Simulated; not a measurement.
Gas-phase electronic energies from the program, PBE0-D4/def2-TZVP geometries. CBS: MP2 limit from def2 TZ/QZ plus the TZ coupled-cluster correction, frozen cores. This one scheme is used for every species. Functionals use def2-TZVPP. B3LYP here is the variant with VWN-RPA as its local correlation; programs differ in this. Each species was taken in one conformer, which may not be the lowest.

Reaction (β-hydride elimination): `CO[SiH](F)N=C=O` → `O=C=N[SiH2]F` + `C=O`

```csv
species,B3LYP-D4 energy (Eh)
`CO[SiH](F)N=C=O`,-673.52807
`O=C=N[SiH2]F`,-558.88698
`C=O`,-114.55645
```

Q: Work out ΔE.

A: ΔE = (-558.88698) + (-114.55645) − (-673.52807) = 0.08464 Eh = +222.2 kJ/mol. CCSD(T)/CBS gives +230.4 kJ/mol.

Largest T1 diagnostic among the species: 0.015.

In def2-TZVPP, CCSD(T) changes the Hartree–Fock value by +13.4 kJ/mol (the triples alone add −1.1 kJ/mol) and MP2 changes it by +22.0 kJ/mol. From BLYP to BHLYP (50 % exact exchange), in def2-TZVPP and without D4, ΔE moves by +40.7 kJ/mol.

Wall-clock times of runs on species here: PBE0-D4/def2-TZVP vibrational analysis (3 runs), 4 to 87 s each. They ran on 2 threads of AMD EPYC 7R13 (where recorded), plus one NVIDIA H100 GPU for one of the runs. Some shared hosts and GPUs; development build.
